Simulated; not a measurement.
`CC[O][Al]([F])[F]` and `[OH][Al]([F])[F]` differ in one atom or group.

PBE0-D4/def2-TZVP geometries, multiplicity 1. Each molecule was computed in one conformer, which needn't be the lowest.

| property | `CC[O][Al]([F])[F]` |
| --- | --- |
| LUMO energy (PBE0/def2-TZVPP) / eV | -0.86 |
| HOMO–LUMO gap (ωB97M-V/def2-TZVPP) / eV | 11.74 |
| HOMO–LUMO gap (B3LYP/def2-TZVPP) / eV | 7.16 |
| size of the dipole moment (B3LYP/def2-TZVPP) / D | 2.36 |
| LUMO energy (PBE/def2-TZVPP) / eV | -1.75 |
| HOMO energy (ωB97M-V/def2-TZVPP) / eV | -10.99 |

Q: Give the same properties after the change, and the shifts. (Estimate.)

A: the program gave:
```tsv
property	`[OH][Al]([F])[F]`	shift
LUMO energy (PBE0/def2-TZVPP) / eV	-1.09	-0.23
HOMO–LUMO gap (ωB97M-V/def2-TZVPP) / eV	12.97	1.23
HOMO–LUMO gap (B3LYP/def2-TZVPP) / eV	8.20	1.04
size of the dipole moment (B3LYP/def2-TZVPP) / D	1.96	-0.40
LUMO energy (PBE/def2-TZVPP) / eV	-1.97	-0.22
HOMO energy (ωB97M-V/def2-TZVPP) / eV	-12.45	-1.46
```

With PBE0 the HOMO falls by 1.36 eV and the LUMO falls by 0.23 eV, so the gap widens by about 1.13 eV. PBE moves the HOMO by -1.15 eV and ωB97M-V by -1.46 eV. The zero-point energy changes by -149.8 kJ/mol with -18 modes. Dipoles are sizes alone; their direction can turn.

B3LYP here is the variant with VWN-RPA as its local correlation; programs differ in this.

Positive LUMOs are unbound, so they and the gaps depend on the basis.

Wall times of runs on species here (5 to 11 atoms): PBE0-D4/def2-TZVPP single point (2 runs), 1.2 to 2.5 s each; B97M-V/def2-TZVPP single point (2 runs), 2.8 to 8.5 s each; PBE0-D4/def2-TZVP relaxation (2 runs), 12 to 42 s each; PBE0-D4/def2-TZVP vibrational analysis (2 runs), 28 s to 2.4 min each. They ran on 2 to 4 threads of AMD EPYC 7R13 or Arm Neoverse V2. The hosts were shared, so the times are rough. The program was a development build.
